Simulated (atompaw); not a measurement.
## Pseudopotential generation for mendelevium: PAW (atompaw), PBE, scalar-relativistic.

atompaw 4.2.0.5 input, output lines left out:

```
Md 101
GGA-PBE scalarrelativistic loggrid 2001 logderivrange -12 5 426
7 7 6 5 0 0
7 1 0
6 2 0
5 3 13
0 0 0
c
c
c
c
c
v
v
c
c
c
c
v
v
c
c
v
v
c
v
3
2.55 2.20 1.90 2.25
n
n
n
y
3.1
n
custom rrkj vanderbiltortho besselshape
4 0 troulliermartins
2.20
2.55
2.55
2.55
0.85
1.45
1.45
1.45
```

Question: Does this generation succeed?

Answer: No. atompaw 4.2.0.5 stopped with "atompaw: The overlap operator has at least one negative eigenvalue!": the overlap operator built from these waves and projectors is not positive definite.

The atompaw run behind this lasted 1.7 min of wall time on one thread (processor not recorded).
